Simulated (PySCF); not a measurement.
Match each property card to its molecule.

Structures:
1. `c1ccc(Cc2ccccn2)cc1` (C12H11N)
2. `BCBN` (CH7B2N)
3. `c1ccc(/N=N\c2ccccc2)cc1` (C12H10N2)
4. `O=[S@@]1CC[C@@H](C(F)=C(F)F)C1` (C6H7F3OS)

Card P (geometry PBE0-D3(BJ)/def2-SVP):
* Rotational constants A, B, C: 1.960, 0.509, 0.465 GHz
* Static isotropic polarisability (wB97X-D/def2-SVPD): 94.9 au
* HOMO energy (wB97X-D/def2-SVPD): -8.82 eV
* Strongest line among the 10 lowest singlet transitions (TDDFT wB97X-D/def2-SVPD): S9 at 7.56 eV (164 nm, f = 0.147)
* Point group: C1
* Lowest triplet excitation (Tamm–Dancoff) (TDA wB97X-D/def2-SVPD): 4.54 eV
* Dipole moment (wB97X-D/def2-SVPD): 3.34 D

Card Q (geometry PBE0-D3(BJ)/def2-SVP):
* Rotational constants A, B, C: 1.978, 0.444, 0.432 GHz
* Static isotropic polarisability (B3LYP/def2-SVPD): 143.3 au
* Lowest singlet excitation (TDDFT B3LYP/def2-SVPD): 4.79 eV (259 nm, f = 0.016)
* Lowest triplet excitation (Tamm–Dancoff) (TDA B3LYP/def2-SVPD): 4.06 eV
* 13C chemical shifts (computed TMS as zero) by class (GIAO KT2/pcSseg-1): 156.0 (1 C), 142.9 (1 C), 137.2 (1 C), 129.6 (1 C), 124.3 (2 C), 123.5 (2 C), 121.4 (1 C), 119.8 (1 C), 116.2 (1 C), 49.4 (1 C) ppm
* Largest of the computed one-bond spin–spin couplings (means over like bonds) (B3LYP/pcJ-1, spin–dipole term left out): 13C–1H +185.4, 13C–1H +170.6, 13C–1H +168.8, 13C–1H +167.7, 13C–1H +166.9, 13C–1H +165.8 (×2), 13C–1H +165.0 (×2), 13C–1H +135.0 (×2) Hz
* Dipole moment (B3LYP/def2-SVPD): 1.92 D

Card R (geometry PBE0-D3(BJ)/def2-SVP):
* Rotational constants A, B, C: 16.808, 4.659, 4.386 GHz
* Static isotropic polarisability (CAM-B3LYP/def2-SVPD): 51.3 au
* HOMO energy (CAM-B3LYP/def2-SVPD): -9.82 eV
* Point group: C1
* Largest of the computed one-bond spin–spin couplings (means over like bonds) (B3LYP/pcJ-1, spin–dipole term left out for some pairs): 11B–1H +141.5, 11B–1H +134.6 (×2), 13C–1H +132.9 (×2), 15N–1H -85.8 (×2), 13C–11B +44.2, 13C–11B +37.0, 15N–11B -29.3 Hz
* Strongest line among the 10 lowest singlet transitions (TDDFT CAM-B3LYP/def2-SVPD): S4 at 7.36 eV (168 nm, f = 0.076)

Card S (geometry PBE0-D3(BJ)/def2-SVP):
- Rotational constants A, B, C: 1.415, 0.480, 0.425 GHz
- Static isotropic polarisability (PBE0/def2-SVPD): 156.8 au
- 13C chemical shifts (computed TMS as zero) by class (GIAO B3LYP/pcSseg-1): 158.9 (2 C), 134.5 (4 C), 132.7 (2 C), 127.4 (4 C) ppm
- Lowest singlet excitation (TDDFT PBE0/def2-SVPD): 2.51 eV (494 nm, f = 0.032)
- Largest of the computed one-bond spin–spin couplings (means over like bonds) (B3LYP/pcJ-1, spin–dipole term left out): 13C–1H +170.6 (×4), 13C–1H +168.5 (×2), 13C–1H +167.8 (×4) Hz
- Isotropic shieldings of nuclei other than C and H, by class (GIAO B3LYP/pcSseg-1): -364 (2 N) ppm
- Point group: C2

Species are written as SMILES; each is one conformer at its optimised geometry, gas phase, non-relativistic unless stated; the electronic structure was computed with PySCF and density fitting. NMR classes are plain means over equivalent atoms (diastereotopic ones count apart unless rotation or inversion swaps them), as if these changed places fast.

Question: Which card belongs to which structure?

Answer: P = 4, Q = 1, R = 2, S = 3. What ties each card to its structure:
- 1 (card Q), C12H11N, monoisotopic mass 169.1 u, 13 heavy atoms: 12 C in 10 classes; the least shielded carbon (156.0 ppm) is a substituted aromatic carbon; an asymmetric top with C = 0.432 GHz; polarisability 143.3 au for 90 electrons; dipole 1.92 D.
- 2 (card R), CH7B2N, monoisotopic mass 55.1 u, 4 heavy atoms: an asymmetric top with C = 4.386 GHz, the highest such constant on the cards; polarisability 51.3 au for 30 electrons.
- 3 (card S), C12H10N2, monoisotopic mass 182.1 u, 14 heavy atoms: 12 C in 4 classes; point group C2; the least shielded carbon (158.9 ppm) is an aromatic carbon bearing nitrogen; an asymmetric top with C = 0.425 GHz, the lowest such constant on the cards; polarisability 156.8 au for 96 electrons.
- 4 (card P), C6H7F3OS, monoisotopic mass 184.0 u, 11 heavy atoms: an asymmetric top with C = 0.465 GHz; polarisability 94.9 au for 94 electrons; dipole 3.34 D.

Timing: 13 timed runs behind this (inputs of 11 to 24 atoms) needed 15 s to 4.8 min of wall time each (median 96 s), on 1 to 2 threads of various Intel Xeon processors (where recorded). Of these: B3LYP/pcSseg-1 NMR shielding (24 atoms), 48 s on 2 threads; TDDFT wB97X-D/def2-SVPD (18 atoms), 49 s on 2 threads; TDDFT PBE0/def2-SVPD (24 atoms), 95 s on 2 threads; KT2/pcSseg-1 NMR shielding (24 atoms), 96 s on 2 threads; B3LYP/pcJ-1 indirect spin-spin coupling (3 runs, 11 to 24 atoms), 15 s to 2.8 min each on 1 to 2 threads; PBE0-D3(BJ)/def2-SVP geometry optimisation (4 runs, 11 to 24 atoms), 17 s to 4.8 min each on 1 to 2 threads. This isn't a like-for-like benchmark. Some hosts were shared with other jobs.
